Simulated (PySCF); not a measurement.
# Ra(amd)2: one run

Ra(amd)2 (singlet). PySCF 2.14.0, RKS CAM-B3LYP, Ra CRENBL with ECP78, N def2-SVP, C def2-SVP, H def2-SVP; non-relativistic Hamiltonian with scalar-relativistic core potentials where named; density fitting; no spin-orbit coupling. Purpose: singlet excitations, Tamm-Dancoff CAM-B3LYP.

```python
mol = gto.M(atom='''
Ra    -0.00000     0.00000     0.00000
N      0.83099     0.83099     2.49948
N     -0.83099    -0.83099     2.49948
C      0.00000    -0.00000     3.14273
H      0.00000    -0.00000     4.26630
H      1.38092     1.38092     3.16823
H     -1.38092    -1.38092     3.16823
N      0.83099    -0.83099    -2.49948
N     -0.83099     0.83099    -2.49948
C     -0.00000     0.00000    -3.14273
H     -0.00000     0.00000    -4.26630
H      1.38092    -1.38092    -3.16823
H     -1.38092     1.38092    -3.16823''',
    basis={'Ra': 'CRENBL', 'N': 'def2-SVP', 'C': 'def2-SVP', 'H': 'def2-SVP'},
    ecp={'Ra': 'CRENBL'},
    charge=0, spin=0)
mf = dft.RKS(mol, xc='CAMB3LYP')
mf.grids.atom_grid = (50, 194)
mf = mf.density_fit()  # fitting sets: Ra AutoAux, N def2-universal-JKFIT, C def2-universal-JKFIT, H def2-universal-JKFIT
mf.conv_tol = 1e-08; mf.max_cycle = 55
mf.kernel(dm0)  # dm0: converged density of the relaxed state
td = mf.TDA(); td.nstates = 8; td.kernel()
```

Run from Python with OMP_NUM_THREADS=4; the lines above give its settings. Where DIIS fails, smearing, a level shift and second-order steps follow.
It took 90 s on 4 threads of Arm Neoverse V1 (shared host), from an already converged density.

(1) Where do the frontier levels lie, over both spins?

(2) What does the SCF print?

(3) What are the Mulliken charges and spins?

(4) Which singlet excitations follow (Tamm-Dancoff, 8 states)?

The geometry was relaxed with BP86 (Ra CRENBL with ECP78, N def2-SVP, C def2-SVP, H def2-SVP).

Answers

(1) HOMO -6.66 eV, LUMO -0.01 eV. 

(2) 
```
init E= -322.607998229957
cycle= 1 E= -322.613617863898  delta_E= -0.00562  |g|= 0.0668  |ddm|= 1.17
cycle= 2 E= -322.613399274775  delta_E= 0.000219  |g|= 0.0742  |ddm|= 0.124
cycle= 3 E= -322.614570679371  delta_E= -0.00117  |g|= 0.00603  |ddm|= 0.0741
cycle= 4 E= -322.61458056502  delta_E= -9.89e-06  |g|= 0.000847  |ddm|= 0.0135
cycle= 5 E= -322.614580768945  delta_E= -2.04e-07  |g|= 0.000322  |ddm|= 0.00161
cycle= 6 E= -322.614580802605  delta_E= -3.37e-08  |g|= 5.77e-05  |ddm|= 0.000695
cycle= 7 E= -322.614580804074  delta_E= -1.47e-09  |g|= 8.47e-06  |ddm|= 0.000194
Extra cycle  E= -322.614580804102  delta_E= -2.81e-11  |g|= 3.98e-06  |ddm|= 4.78e-05
converged SCF energy = -322.614580804102
```

(3) 
```json
{"atom": "Ra1", "charge (e)": "1.103", "spin (e)": "0.000"}
{"atom": "N2", "charge (e)": "-0.424", "spin (e)": "0.000"}
{"atom": "N3", "charge (e)": "-0.424", "spin (e)": "0.000"}
{"atom": "C4", "charge (e)": "0.084", "spin (e)": "0.000"}
{"atom": "H5", "charge (e)": "0.003", "spin (e)": "0.000"}
{"atom": "H6", "charge (e)": "0.105", "spin (e)": "0.000"}
{"atom": "H7", "charge (e)": "0.105", "spin (e)": "0.000"}
{"atom": "N8", "charge (e)": "-0.424", "spin (e)": "0.000"}
{"atom": "N9", "charge (e)": "-0.424", "spin (e)": "0.000"}
{"atom": "C10", "charge (e)": "0.084", "spin (e)": "0.000"}
{"atom": "H11", "charge (e)": "0.003", "spin (e)": "0.000"}
{"atom": "H12", "charge (e)": "0.105", "spin (e)": "0.000"}
{"atom": "H13", "charge (e)": "0.105", "spin (e)": "0.000"}
```

(4) 
| state | eV | oscillator strength |
| --- | --- | --- |
| 1 | 4.02 | 0.0000 |
| 2 | 4.14 | 0.0000 |
| 3 | 5.00 | 0.0395 |
| 4 | 5.00 | 0.0395 |
| 5 | 5.06 | 0.0454 |
| 6 | 5.11 | 0.0000 |
| 7 | 5.19 | 0.0000 |
| 8 | 5.21 | 0.0595 |
